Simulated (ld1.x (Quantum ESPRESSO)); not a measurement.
**Logarithmic derivatives: carbon, ultrasoft**

```
Element                 : C (Z = 6)
Generator               : ld1.x (Quantum ESPRESSO) 7.5
Type                    : ultrasoft
Functional              : LDA (PZ)
Relativity              : scalar-relativistic
Frozen core             : [He]
Valence charge          : 4
Reference configuration : 2s2 2p0.5 (charge +1.5)
Partial waves           : 2s (bound): rcut 0.70, rcutus 0.95 bohr; 2s channel at 2.8 Ry: rcut 0.70, rcutus 0.95 bohr; 2p (bound): rcut 2.50, rcutus 3.10 bohr; 2p channel at -0.7 Ry: rcut 2.50, rcutus 3.10 bohr; 3d channel at 0.05 Ry: rcut 2.70, rcutus 2.90 bohr
Local potential         : all-electron potential smoothed inside 0.90 bohr (lloc = -1)
Core correction         : Bessel-smoothed model core inside 0.75 bohr
Augmentation charge     : PSQ, radius 0.55 bohr
```

The phase is arctan(r·u′/u) with u = r·R(r), unwrapped; energies in Ry, scanned from -4 to 5 Ry. A pole is an energy at which the radial function vanishes at the test radius. The pseudo phase is shifted by a multiple of π to meet the all-electron one at the reference energy, and phase errors are pseudo minus all-electron; the curves can meet again beyond the range given. Levels narrower than the energy grid can be missing from the lists of poles.

| channel | radius (bohr) | reference energy (Ry) | poles, all-electron | poles, pseudo | unbroken range about the reference energy with phases within 0.05 rad | phase error 1 Ry above the reference energy (rad) |
| --- | --- | --- | --- | --- | --- | --- |
| s | 3.37 | -2.40 | -2.35, 1.08 | -2.35, 1.08 | the whole range | +0.000 |
| p | 3.37 | -1.77 | -1.72, 1.18 | -1.71 | -1.8 to -1.6 | +0.055 |
| d | 3.37 | 0.05 | 0.66, 4.28 | 0.68 | below 1.5 | +0.016 |

The ghost test of this file was not conclusive. Its overlap operator is not positive definite in a basis up to 400 Ry (lowest eigenvalue p -89.55), so the file is unfit for use: the generalised eigenproblem breaks down once the basis is large enough, and its test numbers describe a broken file.

Phases in the d channel:

| E (Ry) | all-electron | pseudo |
| --- | --- | --- |
| -4.00 | 1.412 | 1.412 |
| -3.52 | 1.399 | 1.399 |
| -3.04 | 1.384 | 1.384 |
| -2.56 | 1.363 | 1.363 |
| -2.08 | 1.333 | 1.333 |
| -1.60 | 1.285 | 1.286 |
| -1.12 | 1.194 | 1.195 |
| -0.64 | 0.925 | 0.927 |
| -0.16 | -0.593 | -0.594 |
| 0.32 | -1.422 | -1.419 |
| 0.80 | -1.614 | -1.604 |
| 1.28 | -1.748 | -1.720 |
| 1.76 | -1.984 | -1.867 |
| 2.24 | -3.210 | -2.245 |
| 2.72 | -4.356 | -3.661 |
| 3.20 | -4.563 | -4.341 |
| 3.68 | -4.648 | -4.518 |
| 4.16 | -4.701 | -4.597 |
| 4.64 | -4.745 | -4.644 |

The calculation behind this needed 1.1 s on one thread (processor not recorded).
